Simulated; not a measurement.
The numbers below are computed, except where a source is named.
Zr3+, 37 electrons, occupied as [Kr] 4d1 (the NIST ground configuration).

Level of theory: scalar-relativistic Kohn-Sham, r2SCAN, spin-unpolarised, spherical densities, finite nucleus; meta-GGA in the generalised Kohn-Sham scheme; Fermi nuclear charge, rms radius 4.2694 fm (a radial shooting solver on a logarithmic mesh with Libxc functionals).

Energy parts (Ry):
total: -7194.97965
kinetic: 7398.34250
electron-nucleus: -17248.88982
Hartree: 2882.83366
exchange-correlation: -227.26599

Orbitals (lengths in bohr, moments of r in powers of bohr; <r^-3> diverges for s and p1/2; r(max) is where P^2 peaks):
| orbital | occ. | eigenvalue (Ry) | <r^4> | <r> | <r^-3> | r(max) |
|---|---|---|---|---|---|---|
| 1s | 2 | -1315.172 | 8.892e-06 | 0.03707 | - | 0.02414 |
| 2s | 2 | -184.8368 | 0.001673 | 0.1625 | - | 0.1369 |
| 2p | 6 | -164.8724 | 0.001204 | 0.1417 | 2154 | 0.1095 |
| 3s | 2 | -32.37258 | 0.08953 | 0.4573 | - | 0.4075 |
| 3p | 6 | -25.79945 | 0.1012 | 0.4613 | 347.1 | 0.4019 |
| 3d | 10 | -15.04959 | 0.1215 | 0.4524 | 44.97 | 0.3485 |
| 4s | 2 | -6.10384 | 4.071 | 1.206 | - | 1.076 |
| 4p | 6 | -4.40820 | 6.549 | 1.342 | 46.21 | 1.173 |
| 4d | 1 | -2.03261 | 25.91 | 1.817 | 3.551 | 1.487 |

The highest occupied level is 4d at -27.655 eV. Summed over all electrons, <r^2> = 24.13 bohr^2, which gives a Langevin (diamagnetic) susceptibility term of -19.1 x 10^-6 cm^3/mol.

Cost: the calculation behind this needed 0.12 s of wall time on one thread (processor not recorded).
